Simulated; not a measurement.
All-electron atom: Rf2+ in [Rn] 5f14 7s2. Method: Dirac Kohn-Sham, LDA (Slater exchange, Perdew-Wang correlation), spin-unpolarised, spherical densities, point nucleus; computed with a radial shooting solver on a logarithmic mesh with Libxc functionals.

Spin-orbit splittings of the eigenvalues, e(l+1/2) - e(l-1/2), with zeta = 2 splitting/(2l+1) and mean radii in bohr:

shell  occ.  splitting (eV)  zeta (eV)  <r> j=l-1/2  <r> j=l+1/2
2p        6            7203       4802      0.03661      0.04864
3p        6            1712       1142       0.1130       0.1345
3d       10           317.3      126.9       0.1151       0.1211
4p        6           473.2      315.5       0.2575       0.2980
4d       10               ?          ?       0.2905       0.3018
4f       14           23.20      6.627       0.2827       0.2880
5p        6           127.6      85.08       0.5384       0.6224
5d       10           18.55      7.422       0.6731       0.7010
5f       14           3.002     0.8578       0.9255       0.9544
6p        6           20.94      13.96        1.253        1.517

Estimate the 4d splitting.

Answer. 81.61 eV (zeta = 32.64 eV).

The run behind this took 0.24 s on one thread (processor not recorded).
